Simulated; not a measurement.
Hs II, 107 electrons, occupied as [Rn] 5f14 6d5 7s2. All-electron calculation, Dirac Kohn-Sham, Slater X-alpha with alpha = 0.667, spin-unpolarised, spherical densities, point nucleus; open shells fill j = l - 1/2 first. Program: a radial shooting solver on a logarithmic mesh with Libxc functionals.

Normalised radial functions P(r) = r R(r) (large component), r in bohr:

```
   r/bohr * 5f5/2, o 6p3/2, + 5f7/2 (the largest magnitude, 1.24, reaches the edge; | marks zero, & curves that meet)
 0.001012                             &
 0.001382                             &
 0.001888                             &
 0.002579                             &
 0.003524                             &
 0.004814                             &o
 0.006576                             &o
 0.008913                             & o
  0.01218                             &  o
  0.01663                             &   o
  0.02273                             &   o
  0.03105                             &   o
  0.04241                             |&o
  0.05794                           o |  &
  0.07916                        o    |    +*
   0.1081                        o    |         &
   0.1466                             |o            &
   0.2002                             |       o      &
   0.2735                             |    o &
   0.3737                     *&      |
   0.5105      *+         o           |
   0.6975  &                          |o
   0.9529        &                    |                 o
    1.302                 &           |                     o
    1.778                        &    |              o
     2.41                            &|     o
    3.293                             &o
    4.498                             &
    6.146                             &
    8.396                             &
```

5f5/2: eigenvalue -52.247 eV, 1 radial node at r = 0.318 bohr, <r> = 0.795 bohr, 90 % of the charge inside 1.22 bohr. 6p3/2: eigenvalue -48.606 eV, 4 radial nodes at r = 0.0509, 0.142, 0.316, 0.687 bohr, <r> = 1.36 bohr, 90 % of the charge inside 1.96 bohr. 5f7/2: eigenvalue -47.758 eV, 1 radial node at r = 0.324 bohr, <r> = 0.816 bohr, 90 % of the charge inside 1.25 bohr.

The run behind this needed 0.25 s (wall time) on one thread (processor not recorded).
